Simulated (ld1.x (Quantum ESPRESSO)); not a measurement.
How hard is this potassium PAW potential?

potassium (K), PAW, made with ld1.x (Quantum ESPRESSO) 7.5 (LDA (PZ), scalar-relativistic). Core [Ne], reference 3s2 3p6 3d0.5 4s0.5 4p0. Waves: 3s (bound): rcut 2.00, rcutus 2.10 bohr; 4s (bound): rcut 2.00, rcutus 2.10 bohr; 3p (bound): rcut 2.00, rcutus 2.15 bohr; 4p (bound, empty): rcut 2.00, rcutus 2.15 bohr; 3d (bound): rcut 3.95, rcutus 4.70 bohr; 3d channel at 0.95 Ry: rcut 3.95, rcutus 4.70 bohr. Local part: all-electron potential smoothed inside 4.25 bohr (lloc = -1). Core correction: Bessel-smoothed model core inside 1.05 bohr. Augmentation charge: PSQ, inside the norm-conserving radii.

The pseudo-atom Hamiltonian at the reference potential is diagonalised in spherical Bessel functions j_l(qr) that vanish at 20 bohr, with q² up to the cutoff. All-electron valence levels (Ry): 3s -2.6533, 4s -0.2165, 3p -1.4521, 4p -0.0949, 3d -0.0307.

**Question.** How do the lowest levels (Ry) of each channel move with the cutoff, and are there ghosts?

**Answer.**

| cutoff (Ry) | s #1 | s #2 | s #3 | p #1 | p #2 | p #3 | d #1 | d #2 | f #1 | Σ f·Δε (mRy) |
| --- | --- | --- | --- | --- | --- | --- | --- | --- | --- | --- |
| 8 | -2.6327 | -0.1834 | -0.0237 | -1.3490 | -0.0778 | 0.0244 | -0.0277 | 0.0359 | 0.0474 | 676.3 |
| 10 | -2.6483 | -0.1963 | -0.0274 | -1.4049 | -0.0813 | 0.0214 | -0.0277 | 0.0359 | 0.0474 | 303.2 |
| 12 | -2.6525 | -0.2061 | -0.0299 | -1.4349 | -0.0851 | 0.0183 | -0.0277 | 0.0359 | 0.0474 | 109.9 |
| 15 | -2.6530 | -0.2121 | -0.0314 | -1.4501 | -0.0902 | 0.0145 | -0.0277 | 0.0359 | 0.0474 | 14.9 |
| 18 | -2.6531 | -0.2157 | -0.0323 | -1.4517 | -0.0926 | 0.0128 | -0.0277 | 0.0359 | 0.0474 | 3.7 |
| 21 | -2.6532 | -0.2163 | -0.0324 | -1.4518 | -0.0939 | 0.0119 | -0.0277 | 0.0359 | 0.0474 | 2.6 |
| 25 | -2.6533 | -0.2164 | -0.0325 | -1.4519 | -0.0945 | 0.0115 | -0.0277 | 0.0359 | 0.0474 | 1.6 |
| 30 | -2.6533 | -0.2164 | -0.0325 | -1.4521 | -0.0945 | 0.0115 | -0.0277 | 0.0359 | 0.0474 | 0.5 |
| 35 | -2.6533 | -0.2165 | -0.0325 | -1.4521 | -0.0945 | 0.0115 | -0.0277 | 0.0359 | 0.0474 | 0.3 |
| 40 | -2.6533 | -0.2165 | -0.0325 | -1.4521 | -0.0946 | 0.0114 | -0.0277 | 0.0359 | 0.0474 | 0.2 |
| 400 | -2.6533 | -0.2165 | -0.0325 | -1.4521 | -0.0946 | 0.0114 | -0.0277 | 0.0359 | 0.0474 | 0.0 |

Result: no extra level below or beside the all-electron valence levels (s, p, d, f tested); 10 mRy is reached at 18 Ry and 1 mRy at 30 Ry.

Test run stopped at test 3 of 9 (negative rho), 1 before it not solved.

Time and hardware: the run behind this took 2.5 s of wall time on one thread (processor not recorded).
